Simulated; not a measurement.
Reactions of C₃H₅B (`BC1=CC1`).

Isolated molecules relaxed with PBE0-D4/def2-TZVP; ΔE leaves out vibrations. CCSD(T)/CBS adds triple-zeta CCSD(T) − MP2 to the extrapolated MP2 energy (def2 sets, frozen cores). This one scheme is used for every species. DFT in def2-TZVPP. def2 core potentials past Kr. For Ge, I outer-core shells are correlated without core-valence functions, which leaves a few kJ/mol of doubt a bond. Scalar relativity is left out up to krypton. Each species was taken in one conformer, which may not be the lowest.

| reaction | r2SCAN-D4 (kJ/mol) |
| --- | --- |
| `BC1=CC1` + `CNBN` → `BNBNC` + `C1=CC1` | -48 |
| `BC1=CC1` + HI → `IC1=CC1` + BH₃ | 117 |
| `BC1=CC1` + `[AlH2][CH2][SiH3]` → `[BH2][AlH][CH2][SiH3]` + `C1=CC1` | 103 |
| `BC1=CC1` + `[CH3][Zn][CH2]S` → `B[CH2][Zn][CH3]` + `SC1=CC1` | -26 |
| `BC1=CC1` + `O[SiH](O)F` → `BO[SiH](O)F` + `C1=CC1` | -58 |
| `BC1=CC1` + H₂S → `SC1=CC1` + BH₃ | 99 |
| `BC1=CC1` + `C=CNC` → `BN(C)C=C` + `C1=CC1` | -86 |
| `BC1=CC1` + `C=C([SiH3])SC` → `BSC(=C)[SiH3]` + `CC1=CC1` | -68 |
| `BC1=CC1` + `C[O][GeH3]` → `[BH2][GeH2][O]C` + `C1=CC1` | 83 |
| `BC1=CC1` + `NB1OC1F` → `BB1OC1F` + `NC1=CC1` | 196 |

(1) Give the CCSD(T)/CBS values in the same order. (Best estimate.)

Largest T1 diagnostic: 0.016, for `BB1OC1F`.

Results:

(1) The program gave: -61, 102, 91, -23, -69, 95, -102, -72, 69, 202 kJ/mol.

Wall times of runs on species here (2 to 13 atoms): PBE0-D4/def2-TZVPP single point (25 runs), 0.25 to 4.3 s each; PBE0-D4/def2-TZVP vibrational analysis (20 runs), 2.9 s to 3.5 min each. They ran on 2 to 4 threads of various AMD EPYC, Arm Neoverse and Intel Xeon processors (where recorded). Some hosts were shared, and the program was a development build.
